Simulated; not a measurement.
Reaction (ligand exchange at the Si–S bond): `O[SiH2][S][GeH3]` + `[SiH3]CS` → `O[SiH2]SC[SiH3]` + `[SH][GeH3]`

Program: an electronic-structure code. Geometries: PBE0-D4/def2-TZVP. ΔE: electronic, gas phase. CBS: MP2 limit from def2 TZ/QZ plus the TZ coupled-cluster correction, frozen cores. DFT in def2-TZVPP. B3LYP here is the variant with VWN-RPA as its local correlation; programs differ in this. For Ge outer-core shells are correlated without core-valence functions, which leaves a few kJ/mol of doubt a bond. Scalar relativity is left out up to krypton. Each species was taken in one conformer, which may not be the lowest.

`O[SiH2][S][GeH3]`:

Z-matrix (Å, degrees):
```
Si
S 1 2.132
O 1 1.641 2 113.3
H 1 1.477 2 108.3 3 -116.5
H 1 1.489 2 107.5 3 123.0
Ge 2 2.227 1 98.1 3 -95.4
H 3 0.958 1 117.8 2 50.3
H 6 1.539 2 109.6 1 48.8
H 6 1.533 2 105.9 1 167.9
H 6 1.535 2 110.1 1 -72.0
```

`[SiH3]CS`:

Cartesian coordinates in Å:
```
Si 0.275 -0.847 0.611
C -0.007 0.912 0.019
S -1.183 0.966 -1.360
H -0.998 -1.418 1.115
H 1.297 -0.881 1.694
H 0.762 -1.665 -0.532
H -0.472 1.493 0.819
H 0.925 1.415 -0.247
H -0.600 0.024 -2.119
```

`O[SiH2]SC[SiH3]`:

```xyz
13

O     0.232    3.076   -1.160
Si    0.513    1.666   -0.367
S    -0.429    0.072   -1.434
C    -1.027   -0.966   -0.055
Si    0.403   -1.891    0.738
H    -0.672    3.244   -1.433
H     1.987    1.567   -0.307
H    -0.069    1.629    1.004
H    -1.569   -0.353    0.668
H    -1.743   -1.662   -0.497
H    -0.070   -2.729    1.875
H     1.057   -2.755   -0.276
H     1.387   -0.898    1.245
```

`[SH][GeH3]`:

Z-matrix (Å, degrees):
```
Ge
S 1 2.224
H 1 1.536 2 110.4
H 1 1.533 2 104.8 3 119.2
H 1 1.536 2 110.4 3 -121.7
H 2 1.343 1 94.6 3 60.6
```

Question: Is it downhill or uphill in electronic energy at CCSD(T)/CBS, and by how much? (Best estimate.)

Answer: the program gave: Uphill: ΔE = +11.4 kJ/mol.

Question: What do these levels give: PBE0-D4, B3LYP-D4, ωB97X-V, B2PLYP, PBE, r2SCAN, B3LYP, SCS-MP2/def2-TZVPP, HF/def2-QZVPP, HF/CBS(def2), MP2/CBS(def2), CCSD/CBS(def2)? (Estimate.)

Answer: The calculation gave: PBE0-D4 10.5, B3LYP-D4 9.0, ωB97X-V 10.6, B2PLYP 11.4, PBE 10.7, r2SCAN 11.1, B3LYP 11.1, SCS-MP2/def2-TZVPP 12.1, HF/def2-QZVPP 13.4, HF/CBS(def2) 13.4, MP2/CBS(def2) 12.6, CCSD/CBS(def2) 11.8 kJ/mol.

Largest T1 diagnostic among the species: 0.012.

Wall-clock times of runs on species here (6 to 13 atoms): PBE0-D4/def2-TZVPP single point (4 runs), 1.2 to 6 s each on 2 to 4 threads; B3LYP-D4/def2-TZVPP single point (4 runs), 1.9 to 9 s each on 2 to 4 threads; wB97X-V/def2-TZVPP single point (4 runs), 3 to 14 s each on 2 to 4 threads; PBE0-D4/def2-TZVP relaxation (4 runs), 8.5 to 62 s each on 2 to 4 threads; CCSD(T)/def2-TZVPP single point (4 runs), 13 s to 6.6 min each on 2 to 4 threads; PBE0-D4/def2-TZVP vibrational analysis (2 runs), 33 to 99 s each on 2 threads. They ran on AMD EPYC 9R45 or Arm Neoverse V1 (where recorded). Some hosts were shared, and the program was a development build.
